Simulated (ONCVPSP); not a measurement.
# How hard is this silver (Ag) ONCV potential?

* Element: silver
* Generator: ONCVPSP 4.0.1
* Type: optimised norm-conserving Vanderbilt (ONCV)
* Functional: PBEsol
* Relativity: non-relativistic
* Frozen core: [Ar] 3d10
* Valence charge: 19
* Reference configuration: 4s2 4p6 4d10 5s1
* Partial waves: 4s+5s: rc 1.30 bohr, ncon 4, nbas 8, qcut 9.3 1/bohr, 2 projectors; 4p: rc 1.60 bohr, ncon 5, nbas 8, qcut 7.2 1/bohr, 2 projectors, debl 3.5 Ha; 4d: rc 1.90 bohr, ncon 3, nbas 7, qcut 7.7 1/bohr, 2 projectors, debl 2.3 Ha; f scattering state at 0.15 Ha: rc 2.10 bohr, ncon 4, nbas 7, qcut 5.5 1/bohr, 3 projectors, debl 3.4 Ha
* Local potential: polynomial inside 1.00 bohr (lpopt 2, dvloc0 0 Ha)
* Core correction: none

Question: For each optimised wave give the share of its norm inside rc, the residual kinetic energy above qcut (Ha) and the cutoffs (Ha) for errors of 10, 1, 0.1 and 0.01 mHa per electron.

Answer:

```json
{"wave": "4s", "norm inside rc": "0.870", "residual KE": "8.2e-06", "10 mHa": "26.8", "1 mHa": "33.0", "0.1 mHa": "38.1", "0.01 mHa": "43.5"}
{"wave": "5s", "norm inside rc": "0.029", "residual KE": "2.3e-06", "10 mHa": "19.4", "1 mHa": "28.5", "0.1 mHa": "35.0", "0.01 mHa": "40.1"}
{"wave": "4p", "norm inside rc": "0.929", "residual KE": "8.6e-05", "10 mHa": "14.1", "1 mHa": "17.5", "0.1 mHa": "22.2", "0.01 mHa": "73.5"}
{"wave": "p projector 2", "norm inside rc": "0.078", "residual KE": "1.0e-04", "10 mHa": "12.3", "1 mHa": "16.0", "0.1 mHa": "25.6", "0.01 mHa": "78.1"}
{"wave": "4d", "norm inside rc": "0.815", "residual KE": "2.9e-06", "10 mHa": "18.5", "1 mHa": "22.3", "0.1 mHa": "25.5", "0.01 mHa": "28.0"}
{"wave": "d projector 2", "norm inside rc": "0.133", "residual KE": "1.3e-05", "10 mHa": "18.8", "1 mHa": "23.3", "0.1 mHa": "26.7", "0.01 mHa": "31.4"}
{"wave": "f projector 1", "norm inside rc": "0.000", "residual KE": "3.3e-07", "10 mHa": "0.3", "1 mHa": "0.6", "0.1 mHa": "2.6", "0.01 mHa": "8.7"}
{"wave": "f projector 2", "norm inside rc": "0.266", "residual KE": "2.0e-01", "10 mHa": "48.9", "1 mHa": "59.0", "0.1 mHa": "72.0", "0.01 mHa": "98.1"}
{"wave": "f projector 3", "norm inside rc": "0.142", "residual KE": "6.7e-01", "10 mHa": "28.1", "1 mHa": "44.7", "0.1 mHa": "62.4", "0.01 mHa": "81.1"}
```

The occupied waves need 33 Ha and 38 Ha for 1 and 0.1 mHa. Rows with under 1 % of the norm inside rc give no meaningful cutoff. Note: no bound ghost flagged; GHOST(+) flagged for d at 51.0 eV, s at 416.5 eV. 1 of 4 tests not solved or not reliable.

Timing: the ONCVPSP run behind this took 4.1 s of wall time on one thread (processor not recorded).
